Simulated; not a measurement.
## A barrier at the coupled-cluster level

Start structure (CH4BClFN, closed shell), relaxed at PBE0-D4/def2-TZVP:

```
9
angstrom
B -0.7940 -0.9749 0.4643
Cl -1.0454 -2.7239 0.3889
N 0.2370 -0.3749 -0.2417
C 0.5410 1.0383 -0.2586
H 0.8388 -0.9588 -0.7975
F -1.6227 -0.2565 1.2171
H 1.5468 1.2343 0.1231
H -0.1708 1.5670 0.3738
H 0.4694 1.4493 -1.2694
```

The step: CH₄BClFN ([CH3][NH][B]([F])[Cl]) → CH₃BFN ([CH3][N][B][F]) + HCl; bonds formed: Cl2–H5; bonds broken: B1–Cl2, N3–H5. Computed with an electronic-structure code (basis: def2-TZVPP and def2-QZVPP); correlated methods freeze the cores. Extrapolation: Hartree–Fock as exp(−7.88 √X), correlation as X^−2.97. Energies below are by CCSD(T) at an estimated basis limit (MP2 extrapolated from triple and quadruple zeta, plus CCSD(T) − MP2 in triple zeta).

Problem. What are the electronic barrier and the energy of the step, from the start structure to the end structure? (An estimate is asked for; the value comes from the calculation.)

Solution. Computed: Barrier 75.02 kcal/mol; step energy 61.27 kcal/mol (uphill); reverse barrier, their difference, 13.76 kcal/mol. Barrier and step energy count from the start structure, the reverse barrier from the end structure.

The saddle point: One imaginary mode of 926i cm⁻¹.
```csv
pair,start (Å),saddle (Å),end (Å)
Cl2–H5,2.84,1.49,1.30
B1–Cl2,1.77,2.57,3.66
N3–H5,1.01,1.40,1.99
```

Zero-point energy (harmonic, PBE0-D4): ZPE is 40.16 kcal/mol at the start and 34.76 kcal/mol at the saddle, so the barrier goes from 75.02 to 69.61 kcal/mol.

First-order rate constant out of the start structure at 298 K by transition-state theory, with harmonic vibrational free energies alone and no tunnelling: ΔA‡ = 68.92 kcal/mol, so k = (kB T/h) exp(−ΔA‡/kB T) ≈ 10^-38 s⁻¹ (an order of magnitude at best: rotation, the number of equivalent paths and anharmonicity are left out).

No T1 diagnostic of these runs exceeds 0.013.

Labels in which every atom is bracketed show which atoms are joined, not bond orders.

For scale, one of the runs: CCSD(T)/def2-TZVPP, 222 basis functions (an equivalent command: `dft run in.yaml --threads 4`). Time: 110 s of wall clock on 4 CPU threads; the host was shared. Peak host memory: 3.6 GiB.
